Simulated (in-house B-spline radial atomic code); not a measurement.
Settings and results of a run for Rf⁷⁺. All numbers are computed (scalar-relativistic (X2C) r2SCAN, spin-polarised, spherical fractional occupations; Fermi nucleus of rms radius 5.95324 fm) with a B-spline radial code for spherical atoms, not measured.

Command:
```bash
python run_scf.py task.json out
```
Settings (nuclear radius in fm, mass in u):
```
Z                104
configuration    [Rn] 5f11
hamiltonian      x2c
method           r2scan
spin_polarised   True
nucleus          fermi
rms_radius       5.95324
atomic_mass      267.12179
speed_of_light   137.035999084
```

Output (hartree, bohr):
```
 radial grid: 67 intervals, B-splines of order 8, outer radius 24.9351 bohr

 iter        energy (Eh)    residual
    1      -38515.522289    2.63e-01
    2      -38515.544332    2.55e-03
    3      -38515.544364    1.20e-03
    4      -38515.544366    6.21e-04
    5      -38515.544367    3.41e-05
    6      -38515.544367    7.87e-06
    7      -38515.544367    8.47e-07

 total energy                    -38515.54437
 kinetic                           51166.1954
 electron-nucleus                -102842.1735
 Hartree                           13772.6259
 exchange-correlation               -612.1921

 orbital      occ     eigenvalue          <r>       <r^2>       <1/r>       r_max
 1s up      1.000     -5770.5795    0.0102218 0.000155559     188.807    0.005216
 1s down    1.000     -5770.5796    0.0102218 0.000155559     188.807    0.005216
 2s up      1.000     -1137.6566    0.0459384  0.00258131     46.3126      0.0392
 2s down    1.000     -1137.6563    0.0459383   0.0025813     46.3127      0.0392
 2p up      3.000      -908.8500    0.0446927  0.00247483     29.4294      0.0341
 2p down    3.000      -908.8495    0.0446925   0.0024748     29.4294      0.0341
 3s up      1.000      -301.7688     0.121273   0.0170198      15.879      0.1131
 3s down    1.000      -301.7364     0.121267   0.0170182     15.8804      0.1131
 3p up      3.000      -239.5351     0.127832   0.0191082     11.4986      0.1181
 3p down    3.000      -239.5002     0.127825   0.0191063     11.4995      0.1181
 3d up      5.000      -190.7153     0.118629    0.016449     10.0963     0.09791
 3d down    5.000      -190.6879      0.11862   0.0164465      10.097      0.0979
 4s up      1.000       -85.4377     0.261135   0.0771828     6.60014      0.2509
 4s down    1.000       -85.4237     0.261179   0.0772058     6.59786      0.2509
 4p up      3.000       -65.0348     0.285104   0.0925082     5.12651      0.2724
 4p down    3.000       -65.0268     0.285131   0.0925191      5.1253      0.2725
 4d up      5.000       -46.5986     0.296713    0.101294      4.4923      0.2767
 4d down    5.000       -46.5879     0.296711    0.101278     4.49163      0.2768
 5s up      1.000       -23.2440       0.5274     0.31107     2.93397      0.5077
 5s down    1.000       -23.1633     0.526553    0.310125     2.94182      0.5071
 5p up      3.000       -16.6022      0.59574    0.398261        2.35      0.5674
 5p down    3.000       -16.4955     0.594869    0.397227      2.3556      0.5665
 4f up      7.000       -29.2186     0.285344   0.0942776     4.12011      0.2354
 4f down    7.000       -29.1927     0.285337   0.0942522     4.11964      0.2356
 5d up      5.000       -10.1678     0.682725    0.528176     1.96323      0.6312
 5d down    5.000       -10.0474     0.682454    0.528112     1.96582      0.6303
 6s up      1.000        -6.3919      1.09695     1.33841     1.27751       1.031
 6s down    1.000        -6.3163      1.10338     1.35406      1.2667       1.034
 6p up      3.000        -4.5841      1.30599     1.89726     1.00732       1.213
 6p down    3.000        -4.5367      1.31446     1.92131    0.998375       1.219
 5f up      7.000        -4.3519     0.862606    0.867912     1.50526      0.7264
 5f down    4.000        -4.2397     0.868156     0.88108     1.49857      0.7268
```

Cost of the run: 0.62 s on 1 thread of Arm Neoverse V1 (shared host).

One-electron X2C: radii and densities carry no picture-change correction, so inner-shell <1/r> comes out high (for 1s by about 2 % at Z = 33, 5 % at 54, 10 % at 75, 30 % at 118) and <r> low.
